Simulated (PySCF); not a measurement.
## `Cl/C=C1/C[C@@H](Cl)[Si@@H]1Cl`, C4H5Cl3Si

Molfile (atoms numbered from 1):
```
C4H5Cl3Si
     RDKit          3D

 13 13  0  0  0  0  0  0  0  0999 V2000
    2.1388    1.8678    1.7943 Cl  0  0  0  0  0  0  0  0  0  0  0  0
    1.7138    0.3256    1.1663 C   0  0  0  0  0  0  0  0  0  0  0  0
    0.6094    0.1333    0.4655 C   0  0  0  0  0  0  0  0  0  0  0  0
    0.1127   -1.1552   -0.1497 C   0  0  0  0  0  0  0  0  0  0  0  0
   -1.0540   -0.5736   -0.9698 C   0  0  1  0  0  0  0  0  0  0  0  0
   -2.6052   -1.4007   -0.6630 Cl  0  0  0  0  0  0  0  0  0  0  0  0
   -0.8263    1.1834   -0.1826 Si  0  0  2  0  0  4  0  0  0  0  0  0
   -0.3996    2.6610   -1.4638 Cl  0  0  0  0  0  0  0  0  0  0  0  0
    2.4308   -0.4485    1.4013 H   0  0  0  0  0  0  0  0  0  0  0  0
    0.8585   -1.6674   -0.7561 H   0  0  0  0  0  0  0  0  0  0  0  0
   -0.2402   -1.8465    0.6151 H   0  0  0  0  0  0  0  0  0  0  0  0
   -0.8901   -0.6529   -2.0438 H   0  0  0  0  0  0  0  0  0  0  0  0
   -1.8529    1.5741    0.7685 H   0  0  0  0  0  0  0  0  0  0  0  0
  1  2  1  0
  2  3  2  0
  3  4  1  0
  4  5  1  0
  5  6  1  0
  5  7  1  0
  7  8  1  0
  7  3  1  0
  2  9  1  0
  4 10  1  0
  4 11  1  0
  5 12  1  6
  7 13  1  1
M  END
```

Theory: TDDFT CAM-B3LYP/aug-cc-pVDZ circular dichroism and optical rotation, one conformer, gas phase in PySCF. Geometry: GFN2-xTB.

Q: Draw the ECD and absorption spectra from the lowest 16 states, each a Gaussian of half-width 0.3 eV at 1/e height.

A: 
| E (eV) | λ (nm) | Δε (L mol⁻¹ cm⁻¹) | ε (L mol⁻¹ cm⁻¹) |
| --- | --- | --- | --- |
| 5.04 | 246 | +1.77 | 599 |
| 5.14 | 241 | +4.68 | 1660 |
| 5.24 | 237 | +9.75 | 3750 |
| 5.34 | 232 | +15.72 | 6880 |
| 5.44 | 228 | +19.06 | 10400 |
| 5.54 | 224 | +16.09 | 13100 |
| 5.64 | 220 | +6.87 | 13900 |
| 5.74 | 216 | -3.55 | 12500 |
| 5.84 | 212 | -9.13 | 9560 |
| 5.94 | 209 | -7.68 | 6300 |
| 6.04 | 205 | -1.73 | 3660 |
| 6.14 | 202 | +4.48 | 2030 |
| 6.24 | 199 | +7.96 | 1250 |
| 6.34 | 196 | +8.07 | 961 |
| 6.44 | 193 | +6.15 | 892 |
| 6.54 | 190 | +4.20 | 910 |
| 6.64 | 187 | +3.44 | 961 |
| 6.74 | 184 | +3.75 | 1020 |
| 6.84 | 181 | +4.40 | 1080 |
| 6.94 | 179 | +5.02 | 1210 |
| 7.04 | 176 | +5.24 | 1550 |
| 7.14 | 174 | +3.22 | 2170 |
| 7.24 | 171 | -4.37 | 3040 |
| 7.34 | 169 | -19.26 | 3880 |
| 7.44 | 167 | -37.71 | 4370 |
| 7.54 | 165 | -51.18 | 4280 |

Δε uses R in velocity form, ε uses f in length form. Only the states computed contribute, so the short-wavelength end is incomplete.

The PySCF run behind this (13 atoms in its input) took 3.6 min on one thread of Arm Neoverse V1, with a peak memory of 1.2 GiB. The host was shared, so the time is rough.
